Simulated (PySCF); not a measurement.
H4FGaS, singlet, geometry from GFN2-xTB (such geometries of metal compounds can be far from the true shape); PySCF with B3LYP/6-31G, IEF-PCM(water).

Starting point, a job that works:

Here is a job for PySCF.
```python
from pyscf import gto, scf, dft, solvent

mol = gto.Mole()
mol.atom = '''
    Ga    0.75569676    0.21859543   -0.21478146
    H     1.49712422    0.82449056    0.98621776
    H     1.31941423   -0.80137478   -1.21634701
    F    -0.44401290    1.29833361   -0.91752705
    S    -1.17259016   -1.09228400    0.88956923
    H    -1.71033748    0.08494089    1.21411731
    H    -1.77524216   -1.09297375   -0.30112725
'''
mol.basis = '6-31g'
mol.verbose = 4
mol.build()

mf = dft.RKS(mol)
mf.xc = 'b3lyp'
mf = mf.PCM()
mf.with_solvent.method = 'IEF-PCM'
mf.with_solvent.eps = 78.3553
mf.kernel()
```

It converges to -2424.98693 Eh.

Edit:
```diff
 mf = mf.PCM()
-mf.with_solvent.method = 'IEF-PCM'
+mf.with_solvent.method = 'IEFPCM-SMD'
 mf.with_solvent.eps = 78.3553
```

Q: What happens when this is run?

A: The model's name is misspelt. The program stops before any SCF cycle: `RuntimeError: Unknown implicit solvent model: IEFPCM-SMD`.

Edit:
```diff
 mf.with_solvent.method = 'IEF-PCM'
-mf.with_solvent.eps = 78.3553
+mf.with_solvent.eps = 1.78
 mf.kernel()
```

Q: What does the program do after this edit?

A: The optical dielectric constant of water was typed for the static one. The run ends without an error, but with the wrong result: -2424.97692 Eh against -2424.98693 Eh for the correct input (6.29 kcal/mol).

Edit:
```diff
 mf.xc = 'b3lyp'
-mf = mf.PCM()
-mf.with_solvent.method = 'IEF-PCM'
-mf.with_solvent.eps = 78.3553
+mf.PCM()
 mf.kernel()
```

Q: Predict the outcome of the edited job.

A: mf.PCM() returns a new object, which wasn't kept. The run ends without an error, but with the wrong result: -2424.97144 Eh against -2424.98693 Eh for the correct input (9.72 kcal/mol).
